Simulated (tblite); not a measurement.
Task: What does the GFN2-xTB structure of `C([C](C)[SiH2][SiH3])(F)F` [radical] look like in three dimensions? (Doublet state.)

Result: 
```
atom  x, y, z in Å
C1    -1.338   -1.429   -0.762
C2    -0.835   -0.379    0.160
Si3    0.766   -0.445    1.074
Si4    2.379    0.800   -0.075
C5    -1.519    0.924    0.044
F6    -1.117    1.800    1.003
F7    -1.227    1.562   -1.148
H8    -0.757   -2.340   -0.661
H9    -2.387   -1.657   -0.550
H10   -1.296   -1.095   -1.803
H11    0.573    0.080    2.430
H12    1.107   -1.871    1.179
H13    1.989    2.197   -0.248
H14    3.647    0.769    0.661
H15    2.627    0.231   -1.404
H16   -2.620    0.864    0.088
```

Orientation and origin are arbitrary. Atoms count from 1 in this order. C2 (carbon bonded to 2 C and Si) is almost planar (angles 125.2°, 118.2° and 114.7°, sum 358.1°, 0.13 Å off the plane of its three neighbours). Si3 (silicon bonded to C, Si and 2 H) is distorted tetrahedral (angles from 105.8° to 113.0°). Si4 (silicon bonded to Si and 3 H) is tetrahedral (angles from 107.5° to 112.5°). Of the pairs four or more bonds apart, F7···H10 is among the closest relative to their van der Waals radii: 2.74 Å, 103 % of the sum of Bondi's values.

Bonds between heavy atoms (Å): C1–C2 1.485, C2–Si3 1.844, Si3–Si4 2.340, C2–C5 1.476, C5–F6 1.359, C5–F7 1.383.

Structure optimised with GFN2-xTB, isolated species. This method treats the open shell by occupation alone, without spin polarisation.

Point group: C1 (no symmetry element, even within 0.4 Å). Its GFN2-xTB frequencies are all real (lowest 30 cm⁻¹). Torsions: C1–C2–Si3–Si4 98°, C1–C2–C5–F6 173°. 3 starts were optimised and ended at 0.00, 0.02 and 0.62 kcal/mol (GFN2-xTB); the lowest of these is shown.

The run took 0.76 s wall on an Arm Neoverse V2 with one thread, shared host. That covers the optimisation of the geometry.

One conformer stands for the species.

The numbers are calculated, not measured.
